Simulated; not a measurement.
The numbers below are computed, except where a source is named.
Ionisation of neutral rutherfordium, [Rn] 5f14 6d2 7s2, to [Rn] 5f14 6d1 7s2 as the strength of local exchange is varied. Code: a radial shooting solver on a logarithmic mesh with Libxc functionals. Model: Dirac Kohn-Sham, Slater X-alpha exchange (alpha = 2/3 is LDA exchange), no correlation, spin-unpolarised, spherical densities, finite nucleus; open shells fill j = l - 1/2 first; Fermi nuclear charge, rms radius 5.95 fm (estimated from 0.836 A^(1/3) + 0.57 fm).

| alpha | E(Rf) (hartree) | exchange (hartree) | IE (eV) | -e of the level emptied (eV) | <r> of it (bohr) |
|---|---|---|---|---|---|
| 0.78 | -38781.0730 | -675.1999 | 6.198 | 2.452 (6d3/2) | 2.619 |
| 0.834 | -38827.8475 | -722.8690 | 6.726 | 2.879 (6d3/2) | 2.553 |
| 0.871 | -38859.9313 | -755.5998 | 7.098 | 3.184 (6d3/2) | 2.511 |
| 0.925 | -38906.8067 | -803.4693 | 7.658 | 3.650 (6d3/2) | 2.454 |
| 1.027 | -38995.5120 | -894.2134 | 8.765 | 4.589 (6d3/2) | 2.359 |
| 1.032 | -38999.8658 | -898.6725 | 8.821 | 4.637 (6d3/2) | 2.355 |
| x | -38683.3868 | -575.8332 | 5.159 | 1.643 (6d3/2) | 2.783 |

Which alpha was used in the last row?

Answer. alpha = 0.667. NIST Atomic Spectra Database: 6.02 +/- 0.04 eV (theoretical). The Delta-SCF value meets it near alpha = 0.76. Spin polarisation and multiplet splitting are left out, so open shells lie too high by an amount that depends on their filling.

Beside tabulated values, note that spin-unpolarised runs miss the spin-polarisation part of the exchange energy of open shells.

Timing: 14 timed runs behind this took 0.16 to 0.21 s of wall time each (median 0.18 s), on one thread (processor not recorded).
